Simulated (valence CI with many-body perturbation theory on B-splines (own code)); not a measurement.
**Mc XLII: E2, M1 decay**

Method: relativistic CI+MBPT: six valence electrons over a frozen Dirac-Fock core [Xe] 4f14, radial functions for each j: 7 s, 7 p, 8 d, 6 f, 4 g, 1 h, with the one-electron correlation potential Σ1, the two-electron term Σ2, the three-electron term Σ3, Breit, model QED; selected CI, second order for the rest, scaled by the run's own slope (own B-spline code, finite nucleus).

No measured spectrum was set against this ion. As an estimate, large intervals hold to a few tenths of a per cent, small ones and those within an open d or f shell to about a per cent. Among the levels kept, up to 560 cm⁻¹ of a level comes from second order outside the variational space, and about a tenth of that is noise between levels of different J, which matters for small intervals. The list stops below the first excitations out of the core. Only levels of the ground parity were solved; by the run's estimate the other parity begins above the list, which can be wrong where configurations are misplaced. The start configuration was taken from a lighter ion of the sequence.

Lines 1 to 50 of 95 in falling wavelength, among levels below 138.76 eV, chosen from the decays that carry over 1 % of a level's rate. Wavelengths and rates use the calculated energies. Electric multipoles are in the length gauge with retardation, E1 and E2 with the static RPA response of the core. M1 uses the relativistic operator with retardation. S is in atomic units (e²a₀⁴ for E2 and M2, e²a₀⁶ for E3), for M1 in squared Bohr magnetons. Weak lines are less certain than strong ones. Lines between different terms over intervals too small for the method are left out, as are lines whose strength nearly cancels.

Levels are named by their leading jj configuration (3d3/2^4 stands for four electrons in 3d with j = 3/2), which in mixed levels can hold well under half, so a name can repeat and another be missing. Letters in brackets count levels of one name in rising energy.

```tsv
λ vac (nm)	Upper	Lower	Type	A (s⁻¹)	S (a.u.)
498.1	(5d3/2^4 5d5/2^2) J=2	(5d3/2^4 5d5/2^2) J=4	E2	5.26e-03	7.19e-02
190.0	(5d3/2^4 5d5/2^2) J=0	(5d3/2^4 5d5/2^2) J=2	E2	2.54e+00	5.61e-02
188.4	(5d3/2^3 5d5/2^3) J=0	(5d3/2^3 5d5/2^3) J=1 [a]	M1	1.81e+03	4.48e-01
165.1	(5d3/2^3 5d5/2^3) J=4 [b]	(5d3/2^3 5d5/2^3) J=5	M1	2.02e+02	3.04e-01
118.8	(5d3/2^3 5d5/2^3) J=4 [b]	(5d3/2^3 5d5/2^3) J=4 [a]	M1	6.37e+02	3.56e-01
114.0	(5d3/2^3 5d5/2^3) J=2 [b]	(5d3/2^3 5d5/2^3) J=3 [a]	M1	1.25e+03	3.43e-01
35.31	(5d3/2^2 5d5/2^4) J=2 [a]	(5d3/2^3 5d5/2^3) J=1 [b]	M1	3.96e+04	3.23e-01
34.59	(5d3/2^3 5d5/2^3) J=1 [a]	(5d3/2^4 5d5/2^2) J=0	M1	1.62e+05	7.46e-01
34.54	(5d3/2^2 5d5/2^4) J=0 [a]	(5d3/2^3 5d5/2^3) J=1 [b]	M1	8.50e+04	1.30e-01
33.75	(5d3/2^2 5d5/2^4) J=4 [a]	(5d3/2^3 5d5/2^3) J=4 [b]	M1	3.37e+04	4.33e-01
33.40	(5d3/2^2 5d5/2^4) J=3 [a]	(5d3/2^3 5d5/2^3) J=3 [c]	M1	2.71e+04	2.62e-01
33.37	(5d3/2^2 5d5/2^4) J=3 [a]	(5d3/2^3 5d5/2^3) J=2 [b]	M1	5.36e+04	5.17e-01
32.29	(5d3/2^2 5d5/2^4) J=5	(5d3/2^3 5d5/2^3) J=4 [b]	M1	1.50e+05	2.06e+00
31.53	(5d3/2^2 5d5/2^4) J=2 [a]	(5d3/2^3 5d5/2^3) J=3 [b]	M1	2.26e+04	1.31e-01
30.85	(5d3/2^2 5d5/2^4) J=1	(5d3/2^3 5d5/2^3) J=2 [b]	M1	2.05e+05	6.70e-01
30.85	(5d3/2^2 5d5/2^4) J=3 [b]	(5d3/2^3 5d5/2^3) J=2 [b]	M1	4.05e+04	3.09e-01
30.75	(5d3/2^2 5d5/2^4) J=3 [b]	(5d3/2^3 5d5/2^3) J=4 [b]	M1	2.39e+05	1.80e+00
30.41	(5d3/2^3 5d5/2^3) J=3 [a]	(5d3/2^4 5d5/2^2) J=2	M1	2.94e+05	2.14e+00
30.30	(5d3/2^2 5d5/2^4) J=1	(5d3/2^3 5d5/2^3) J=1 [b]	M1	2.05e+05	6.35e-01
29.83	(5d3/2^2 5d5/2^4) J=4 [a]	(5d3/2^3 5d5/2^3) J=3 [b]	M1	6.76e+04	5.99e-01
29.82	(5d3/2^2 5d5/2^4) J=4 [b]	(5d3/2^3 5d5/2^3) J=3 [c]	M1	3.88e+04	3.44e-01
29.72	(5d3/2^2 5d5/2^4) J=4 [b]	(5d3/2^3 5d5/2^3) J=4 [b]	M1	1.08e+04	9.44e-02
29.66	(5d3/2^2 5d5/2^4) J=2 [b]	(5d3/2^3 5d5/2^3) J=2 [b]	M1	2.65e+04	1.28e-01
29.45	(5d3/2^2 5d5/2^4) J=3 [a]	(5d3/2^3 5d5/2^3) J=3 [b]	M1	9.09e+04	6.03e-01
29.26	(5d3/2^3 5d5/2^3) J=1 [a]	(5d3/2^4 5d5/2^2) J=2	M1	1.07e+06	2.97e+00
29.15	(5d3/2^2 5d5/2^4) J=2 [b]	(5d3/2^3 5d5/2^3) J=1 [b]	M1	1.38e+04	6.33e-02
29.04	(5d3/2^2 5d5/2^4) J=3 [a]	(5d3/2^3 5d5/2^3) J=2 [a]	M1	2.19e+05	1.39e+00
28.92	(5d3/2^2 5d5/2^4) J=1	(5d3/2^3 5d5/2^3) J=0	M1	2.60e+05	6.99e-01
28.66	(5d3/2^3 5d5/2^3) J=3 [a]	(5d3/2^4 5d5/2^2) J=4	M1	7.57e+05	4.62e+00
28.45	(5d3/2^3 5d5/2^3) J=4 [a]	(5d3/2^4 5d5/2^2) J=4	M1	9.25e+05	7.11e+00
28.40	(5d3/2^2 5d5/2^4) J=2 [a]	(5d3/2^3 5d5/2^3) J=1 [a]	M1	5.03e+05	2.14e+00
28.02	(5d3/2^2 5d5/2^4) J=4 [a]	(5d3/2^3 5d5/2^3) J=5	M1	2.26e+05	1.66e+00
27.93	(5d3/2^3 5d5/2^3) J=1 [b]	(5d3/2^4 5d5/2^2) J=0	M1	4.25e+05	1.03e+00
27.90	(5d3/2^2 5d5/2^4) J=0 [a]	(5d3/2^3 5d5/2^3) J=1 [a]	M1	2.30e+06	1.85e+00
27.48	(5d3/2^3 5d5/2^3) J=2 [b]	(5d3/2^4 5d5/2^2) J=0	E2	1.23e+03	8.60e-03
27.47	(5d3/2^2 5d5/2^4) J=3 [b]	(5d3/2^3 5d5/2^3) J=3 [b]	M1	4.30e+05	2.32e+00
27.40	(5d3/2^2 5d5/2^4) J=2 [a]	(5d3/2^3 5d5/2^3) J=3 [a]	M1	1.56e+06	5.95e+00
27.21	(5d3/2^2 5d5/2^4) J=5	(5d3/2^3 5d5/2^3) J=6	M1	5.16e+05	4.24e+00
27.13	(5d3/2^2 5d5/2^4) J=2 [c]	(5d3/2^3 5d5/2^3) J=3 [c]	M1	4.38e+05	1.62e+00
27.12	(5d3/2^2 5d5/2^4) J=1	(5d3/2^3 5d5/2^3) J=2 [a]	M1	1.90e+05	4.21e-01
27.11	(5d3/2^2 5d5/2^4) J=2 [c]	(5d3/2^3 5d5/2^3) J=2 [b]	M1	5.04e+05	1.86e+00
27.11	(5d3/2^2 5d5/2^4) J=3 [b]	(5d3/2^3 5d5/2^3) J=2 [a]	M1	2.96e+05	1.53e+00
27.01	(5d3/2^2 5d5/2^4) J=5	(5d3/2^3 5d5/2^3) J=5	M1	2.65e+05	2.13e+00
26.89	(5d3/2^3 5d5/2^3) J=2 [a]	(5d3/2^4 5d5/2^2) J=2	M1	5.88e+05	2.12e+00
26.69	(5d3/2^2 5d5/2^4) J=2 [c]	(5d3/2^3 5d5/2^3) J=1 [b]	M1	2.50e+05	8.81e-01
26.66	(5d3/2^3 5d5/2^3) J=5	(5d3/2^4 5d5/2^2) J=4	M1	2.05e+05	1.59e+00
26.66	(5d3/2^3 5d5/2^3) J=5	(5d3/2^4 5d5/2^2) J=4	E2	3.08e+03	4.08e-02
26.64	(5d3/2^2 5d5/2^4) J=4 [b]	(5d3/2^3 5d5/2^3) J=3 [b]	M1	1.34e+05	8.43e-01
26.55	(5d3/2^3 5d5/2^3) J=3 [b]	(5d3/2^4 5d5/2^2) J=2	M1	8.86e+04	4.30e-01
26.52	(5d3/2^2 5d5/2^4) J=2 [b]	(5d3/2^3 5d5/2^3) J=3 [b]	M1	2.61e+05	9.02e-01
```

The run behind this took 38 min on one thread of Intel Xeon at 2.3 GHz. The host was shared with other jobs, which can slow a run.
